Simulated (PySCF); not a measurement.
C6H11O, doublet, at a GFN2-xTB geometry.

The PySCF input:
```python
from pyscf import gto, scf, dft

mol = gto.Mole()
mol.atom = '''
    C     2.785834    0.557502    0.519731
    C     2.274402   -0.257549   -0.594343
    C     0.849971   -0.766945   -0.344038
    C    -0.139220    0.391403   -0.255062
    C    -1.521295   -0.047816    0.173597
    C    -2.591054    1.000866   -0.020060
    O    -1.755561   -1.137576    0.629788
    H     2.590184    0.261789    1.532450
    H     3.451281    1.379687    0.345886
    H     2.917814   -1.140642   -0.740759
    H     2.310175    0.312142   -1.527334
    H     0.819058   -1.328535    0.590622
    H     0.548707   -1.442279   -1.146691
    H     0.225128    1.110096    0.486869
    H    -0.208122    0.919841   -1.208357
    H    -2.236175    1.978037    0.296358
    H    -3.486655    0.730369    0.532708
    H    -2.838739    1.055331   -1.079012
'''
mol.basis = 'def2-sv(p)'
mol.charge = 0
mol.spin = 1
mol.verbose = 4
mol.build()

mf = dft.UKS(mol)
mf.xc = 'camb3lyp'
mf = mf.density_fit(auxbasis='def2-universal-jkfit')
mf.kernel()
```

Question: Predict the Mulliken (on the basis functions themselves) charges in atom order from DF-CAMB3LYP/def2-SV(P) run with PySCF.

Answer: C1 -0.27, C2 -0.09, C3 -0.16, C4 -0.19, C5 0.02, C6 -0.23, O7 -0.19, H8 0.11, H9 0.11, H10 0.10, H11 0.08, H12 0.10, H13 0.08, H14 0.11, H15 0.09, H16 0.11, H17 0.11, H18 0.12

Question: Give the number of basis functions at the level DF-CAMB3LYP/def2-SV(P).

Answer: 120

Question: Estimate the total energy that DF-CAMB3LYP/def2-SV(P) returns for this input.

Answer: -309.9987 Eh

Question: What HOMO energy does DF-CAMB3LYP/def2-SV(P) give?

Answer: -7.33 eV

Question: What is the computed nuclear repulsion energy (DF-CAMB3LYP/def2-SV(P))?

Answer: 295.9352 Eh

These values belong to the state on which the SCF converged, which isn't shown to be the lowest.

Question: Roughly what does it cost on one core?

Answer: roughly 30 core-seconds.
